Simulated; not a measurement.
Results of a calculation; reference values are marked as such.
Question: The rutherfordium ion Rf4+, [Rn] 5f14. Level of theory: non-relativistic Kohn-Sham, LDA (Slater exchange, Perdew-Wang correlation), spin-polarised, spherical densities, point nucleus (a radial shooting solver on a logarithmic mesh with Libxc functionals). Every spin shell is full or empty, so the densities are truly spherical. Functionals are evaluated on that one density, not self-consistently. Rank these exchange functionals by their error against the exact value of the orbitals, and give that value: LDA, PBE, PBEsol, PW86, WC, AM05, G96, APBE, TPSS, r2SCAN, MS2, TASK.

Answer: Exact: -527.015 hartree. From best to worst, with 100 (|E| - |E exact|)/|E exact| (equal figures are ties): APBE +0.21, r2SCAN -0.23, PBE -0.31, PW86 -0.46, TPSS -0.47, G96 +0.50, WC -0.54, MS2 -0.67, PBEsol -1.59, TASK -1.61, AM05 -3.20, LDA -3.35.

Cost: the run behind this took 0.36 s of wall time on one thread (processor not recorded).
